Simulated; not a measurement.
Reactions of `C#[C][AlH][NH2]`.

Program: an electronic-structure code. Geometries: PBE0-D4/def2-TZVP. ΔE: electronic, gas phase. CCSD(T)/CBS adds triple-zeta CCSD(T) − MP2 to the extrapolated MP2 energy (def2 sets, frozen cores). This one scheme is used for every species. Functionals use def2-TZVPP. B3LYP here is the variant with VWN-RPA as its local correlation; programs differ in this. def2 core potentials past Kr. For Br, Ga, In outer-core shells are correlated without core-valence functions, which leaves a few kJ/mol of doubt a bond. Scalar relativity is left out up to krypton. One conformer a species, not always the lowest. Close contacts that the SMILES don't draw, and that count in the energies: Br···Al 2.84 Å in `[NH2][AlH][CH2]Br`.

```json
{"reaction": "`C#[C][AlH][NH2]` + CH₃OH → `C[O][AlH][NH2]` + acetylene", "r2SCAN-D4 (kJ/mol)": "-66", "B97M-V (kJ/mol)": "-63", "B3LYP-D4 (kJ/mol)": "-69"}
{"reaction": "`C#[C][AlH][NH2]` + `O[SiH2]CBr` → `[NH2][AlH][CH2]Br` + `C#C[SiH2]O`", "r2SCAN-D4 (kJ/mol)": "17", "B97M-V (kJ/mol)": "20", "B3LYP-D4 (kJ/mol)": "18"}
{"reaction": "`C#[C][AlH][NH2]` + `[F][Ga]([SH])[SH]` → `C#[C][AlH][F]` + `[NH2][Ga]([SH])[SH]`", "r2SCAN-D4 (kJ/mol)": "-34", "B97M-V (kJ/mol)": "-29", "B3LYP-D4 (kJ/mol)": "-36"}
{"reaction": "`C#[C][AlH][NH2]` + `[CH3][In]([F])[F]` → `C#[C][AlH][CH3]` + `[NH2][In]([F])[F]`", "r2SCAN-D4 (kJ/mol)": "97", "B97M-V (kJ/mol)": "93", "B3LYP-D4 (kJ/mol)": "98"}
```

Problem. Give the CCSD(T)/CBS values in the same order. (Estimate.)

Solution. The calculation gave: -66, 22, -47, 94 kJ/mol.

Largest T1 diagnostic: 0.016, for `[NH2][In]([F])[F]`.

Wall times of runs on species here (4 to 10 atoms): PBE0-D4/def2-TZVPP single point (13 runs), 0.4 to 5.5 s each; r2SCAN-D4/def2-TZVPP single point (13 runs), 0.65 to 10 s each; PBE0-D4/def2-TZVP relaxation (13 runs), 2.4 to 83 s each; PBE0-D4/def2-TZVP vibrational analysis (12 runs), 6 s to 1.9 min each. They ran on 2 to 4 threads of various AMD EPYC, Arm Neoverse and Intel Xeon processors (where recorded). Some hosts were shared, so the times are rough. The program was a development build.
